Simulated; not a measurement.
Reactions of C7H12O2 (`CCC(C(C)=O)C(C)=O`).

Program: an electronic-structure code. Geometries: PBE0-D4/def2-TZVP. ΔE: electronic, gas phase. CCSD(T)/CBS adds triple-zeta CCSD(T) − MP2 to the extrapolated MP2 energy (def2 sets, frozen cores). This one scheme is used for every species. DFT in def2-TZVPP. B3LYP here is the variant with VWN-RPA as its local correlation; programs differ in this. Triplets are unrestricted, without spin–orbit coupling. def2 core potentials past Kr. For I, Se, Sn outer-core shells are correlated without core-valence functions, which leaves a few kJ/mol of doubt a bond. Scalar relativity is left out up to krypton. One conformer a species, not always the lowest.

```json
{"reaction": "`CCC(C(C)=O)C(C)=O` + `BO` → `BOCC` + `CC(=O)CC(C)=O`", "MP2/CBS(def2) (kJ/mol)": "49", "HF/CBS(def2) (kJ/mol)": "16", "B3LYP-D4 (kJ/mol)": "31"}
{"reaction": "`CCC(C(C)=O)C(C)=O` + `N#CO` → `CCOC#N` + `CC(=O)CC(C)=O`", "MP2/CBS(def2) (kJ/mol)": "33", "HF/CBS(def2) (kJ/mol)": "1", "B3LYP-D4 (kJ/mol)": "17"}
{"reaction": "`CCC(C(C)=O)C(C)=O` + HI → `CC(=O)I` + `CCCC(C)=O`", "MP2/CBS(def2) (kJ/mol)": "-13", "HF/CBS(def2) (kJ/mol)": "0", "B3LYP-D4 (kJ/mol)": "-14"}
{"reaction": "`CCC(C(C)=O)C(C)=O` + `C[O][SnH]([SH])[Cl]` → `C[O][SnH]([Cl])[S]C` + `CC(=O)C(C)C(C)=O`", "MP2/CBS(def2) (kJ/mol)": "13", "HF/CBS(def2) (kJ/mol)": "16", "B3LYP-D4 (kJ/mol)": "11"}
{"reaction": "`CCC(C(C)=O)C(C)=O` → `CC(=O)CC(=O)C(C)C`", "MP2/CBS(def2) (kJ/mol)": "0", "HF/CBS(def2) (kJ/mol)": "-5", "B3LYP-D4 (kJ/mol)": "-1"}
{"reaction": "`CCC(C(C)=O)C(C)=O` → `CC(=O)C(C)C(C)=O` + `[CH2]` (triplet)", "MP2/CBS(def2) (kJ/mol)": "449", "HF/CBS(def2) (kJ/mol)": "285", "B3LYP-D4 (kJ/mol)": "427"}
{"reaction": "`CCC(C(C)=O)C(C)=O` + `CC[SiH2]S` → `CC[SiH2]SC` + `CC(=O)C(C)C(C)=O`", "MP2/CBS(def2) (kJ/mol)": "11", "HF/CBS(def2) (kJ/mol)": "15", "B3LYP-D4 (kJ/mol)": "8"}
{"reaction": "`CCC(C(C)=O)C(C)=O` + H₂ → `CC(=O)CC(C)=O` + ethane", "MP2/CBS(def2) (kJ/mol)": "-47", "HF/CBS(def2) (kJ/mol)": "-92", "B3LYP-D4 (kJ/mol)": "-61"}
{"reaction": "`CCC(C(C)=O)C(C)=O` + H₂Se → `CC(=O)[SeH]` + `CCCC(C)=O`", "MP2/CBS(def2) (kJ/mol)": "-6", "HF/CBS(def2) (kJ/mol)": "-5", "B3LYP-D4 (kJ/mol)": "-11"}
{"reaction": "`CCC(C(C)=O)C(C)=O` + propane → `CCCC(C(C)=O)C(C)=O` + ethane", "MP2/CBS(def2) (kJ/mol)": "1", "HF/CBS(def2) (kJ/mol)": "5", "B3LYP-D4 (kJ/mol)": "1"}
```

Q: Give the CCSD(T)/CBS values in the same order. (An estimate is asked.)

A: The calculation gave: 42, 28, -5, 15, -1, 436, 13, -53, -3, 1 kJ/mol.

Largest T1 diagnostic: 0.015, for `CC(=O)CC(C)=O`.

Wall times of runs on species here (2 to 24 atoms): PBE0-D4/def2-TZVPP single point (22 runs), 0.05 to 16 s each on 2 to 5 threads, plus one NVIDIA H100 GPU for 8 of the runs; B3LYP-D4/def2-TZVPP single point (22 runs), 0.1 to 15 s each on 2 to 5 threads, plus one NVIDIA H100 GPU for 8 of the runs; CCSD(T)/def2-TZVPP single point (22 runs), 0.1 s to 2.1 min each on 2 to 5 threads, plus one NVIDIA H100 GPU for 8 of the runs; PBE0-D4/def2-TZVP relaxation (22 runs), 0.15 to 57 s each on 2 to 5 threads, plus one NVIDIA H100 GPU for 8 of the runs; PBE0-D4/def2-TZVP vibrational analysis (14 runs), 0.15 s to 2.6 min each on 2 to 4 threads. They ran on various AMD EPYC, Arm Neoverse and Intel Xeon processors (where recorded). Some hosts and some GPUs were shared with other jobs. The program was a development build.
